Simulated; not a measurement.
Values are calculated unless marked as measured or tabulated.
Q: Spin polarisation of the 4f7 shell in the gadolinium ion Gd2+. Start: [Xe] 4f(up 3.5, down 3.5) 5d(up 0.5, down 0.5); electrons of 4f are moved from spin down to spin up, other shells keep equal spins. Level of theory: scalar-relativistic Kohn-Sham, r2SCAN, spin-polarised, spherical densities, finite nucleus; meta-GGA in the generalised Kohn-Sham scheme; Fermi nuclear charge, rms radius of each element as measured or else 0.836 A^(1/3) + 0.57 fm (a radial shooting solver on a logarithmic mesh with Libxc functionals). Estimate the energy gained and the exchange splitting at a moment of 7 Bohr magnetons.

A: At moment 7 the spin-polarisation energy is -12.714 eV and the 4f exchange splitting 7.240 eV, that is 1.034 eV per Bohr magneton; E = -I m^2/4 would give I = 1.038 eV.

Run times: of two timed runs behind this, the shorter took 0.19 s of wall time and the longer 0.2 s, on one thread (processor not recorded).
